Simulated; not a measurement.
The californium ion Cf40+, configuration [Xe] 4f1 5d1 6s2 (not the ground configuration). Calculated with a radial shooting solver on a logarithmic mesh with Libxc functionals: Dirac Kohn-Sham, PBE, spin-unpolarised, spherical densities, finite nucleus; open shells are shared between the two j in proportion to 2j + 1; Fermi nuclear charge, rms radius 5.84 fm (estimated from 0.836 A^(1/3) + 0.57 fm).

Unscreened Slater integrals over Kohn-Sham orbitals (eV). Large and small components are both included. Empty in this configuration: 5f5/2.

| integral | value |
|---|---|
| F0(6s1/2,6s1/2) | 30.079 |
| F0(6s1/2,5d5/2) | 34.214 |
| G2(6s1/2,5d5/2) | 4.9527 |
| F0(6s1/2,5d3/2) | 34.409 |
| G2(6s1/2,5d3/2) | 4.6332 |
| F0(6s1/2,5p3/2) | 34.476 |
| G1(6s1/2,5p3/2) | 3.9734 |
| F0(6s1/2,5f5/2) | 34.260 |
| G3(6s1/2,5f5/2) | 4.9598 |
| F0(5d5/2,5d5/2) | 43.031 |
| F2(5d5/2,5d5/2) | 22.429 |
| F4(5d5/2,5d5/2) | 15.593 |
| F0(5d5/2,5d3/2) | 43.481 |
| F2(5d5/2,5d3/2) | 22.627 |
| G2(5d5/2,5d3/2) | 22.509 |
| G4(5d5/2,5d3/2) | 15.656 |
| F0(5d5/2,5p3/2) | 43.633 |
| F2(5d5/2,5p3/2) | 22.874 |
| G1(5d5/2,5p3/2) | 29.037 |
| G3(5d5/2,5p3/2) | 18.610 |
| F0(5d5/2,5f5/2) | 43.101 |
| F2(5d5/2,5f5/2) | 22.135 |
| F4(5d5/2,5f5/2) | 15.198 |
| G1(5d5/2,5f5/2) | 26.357 |
| G3(5d5/2,5f5/2) | 17.336 |
| G5(5d5/2,5f5/2) | 12.851 |
| F0(5d3/2,5d3/2) | 43.954 |
| F2(5d3/2,5d3/2) | 22.875 |
| F0(5d3/2,5p3/2) | 44.109 |
| F2(5d3/2,5p3/2) | 23.126 |
| G1(5d3/2,5p3/2) | 29.187 |
| G3(5d3/2,5p3/2) | 18.765 |
| F0(5d3/2,5f5/2) | 43.564 |
| F2(5d3/2,5f5/2) | 22.380 |
| G1(5d3/2,5f5/2) | 27.138 |
| G3(5d3/2,5f5/2) | 17.730 |
| F0(5p3/2,5p3/2) | 44.306 |
| F2(5p3/2,5p3/2) | 23.496 |
| F0(5p3/2,5f5/2) | 43.726 |
| F2(5p3/2,5f5/2) | 22.649 |
| G2(5p3/2,5f5/2) | 21.078 |
| G4(5p3/2,5f5/2) | 15.031 |
| F0(5f5/2,5f5/2) | 43.324 |
| F2(5f5/2,5f5/2) | 22.281 |
| F4(5f5/2,5f5/2) | 15.290 |

The calculation behind this took 0.15 s of wall time on one thread (processor not recorded).
